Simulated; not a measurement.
Calculated with an electronic-structure code (gas phase, PBE0-D4/def2-TZVP geometries, no zero-point term in ΔE). CBS: MP2 limit from def2 TZ/QZ plus the TZ coupled-cluster correction, frozen cores. This one scheme is used for every species. Functionals use def2-TZVPP. For Ti outer-core shells are correlated without core-valence functions, which leaves a few kJ/mol of doubt a bond. Scalar relativity is left out up to krypton. Each species was taken in one conformer, which may not be the lowest.

Consider the formal hydrolysis of a Ti–N bond: `[CH3][Ti]([NH2])([OH])[F]` + H₂O → `[CH3][Ti]([OH])([OH])[F]` + NH₃.

`[CH3][Ti]([NH2])([OH])[F]`:

Cartesian coordinates in Å:
```
C 0.039 1.352 -0.829
Ti 0.145 -0.139 0.601
N 0.494 -1.710 -0.354
O -1.480 -0.223 1.325
F 1.511 0.323 1.624
H 0.986 1.418 -1.372
H -0.153 2.305 -0.324
H -0.768 1.151 -1.538
H -0.199 -2.400 -0.609
H 1.414 -2.012 -0.642
H -1.990 -0.063 2.118
```

H₂O:

```xyz
3

O    -0.104    0.078    0.367
H    -0.649    0.140   -0.420
H     0.753   -0.217    0.054
```

`[CH3][Ti]([OH])([OH])[F]`:

Z-matrix (Å, degrees):
```
C
Ti 1 2.059
H 1 1.093 2 110.1
H 1 1.094 2 109.0 3 120.0
H 1 1.094 2 109.4 3 -120.2
O 2 1.786 1 105.5 3 -61.4
O 2 1.778 1 105.5 3 58.5
F 2 1.766 1 105.8 3 179.4
H 6 0.957 2 136.3 1 109.7
H 7 0.956 2 144.0 1 115.7
```

NH₃:

Cartesian coordinates in Å:
```
N -0.022 -0.190 0.207
H -0.417 -0.532 -0.660
H -0.504 0.671 0.434
H 0.943 0.051 0.019
```

```tsv
level	ΔE (kJ/mol)
BLYP-D4	-60.0
ωB97M-V	-59.9
B2PLYP	-61.0
PBE	-60.5
revPBE	-60.9
r2SCANh	-62.4
LC-ωPBE	-63.1
HF/def2-SVP	-67.7
```

(1) What does CCSD(T)/CBS give? (Best estimate.)

Largest T1 diagnostic among the species: 0.023, so the coupled-cluster value is less sure than usual.

## Answers

(1) Computed: -53.6 kJ/mol. The listed levels differ from it by -6.4, -6.3, -7.4, -6.9, -7.3, -8.8, -9.5, -14.1 kJ/mol.

Leaving LDA and LC-ωPBE aside and taking each functional with its dispersion term where it has one, the values, not all of them listed here, spread over 8.3 kJ/mol, from B97M-V to revPBE-D4. In def2-TZVPP, CCSD(T) changes the Hartree–Fock value by +10.0 kJ/mol (the triples alone add +1.6 kJ/mol) and MP2 changes it by +10.6 kJ/mol.

CCSD(T)/CBS has its own doubt, a few kJ/mol and more with outer-core shells, so smaller differences from it don't rank the levels.

Wall times of runs on species here (3 to 11 atoms): CCSD(T)/def2-SVP single point (4 runs), 0.15 to 11 s each on 2 to 4 threads, plus one NVIDIA H100 GPU for one of the runs; revPBE-D4/def2-TZVPP single point (4 runs), 0.2 to 2.1 s each on 2 to 4 threads, plus one NVIDIA H100 GPU for one of the runs; CCSD(T)/def2-TZVPP single point (4 runs), 0.3 s to 3.2 min each on 2 to 4 threads, plus one NVIDIA H100 GPU for one of the runs; PBE0-D4/def2-TZVP vibrational analysis (4 runs), 0.8 s to 2.5 min each on 2 to 4 threads, plus one NVIDIA H100 GPU for one of the runs. The processor was AMD EPYC 7R13 (where recorded). Some hosts and some GPUs were shared, and the program was a development build.
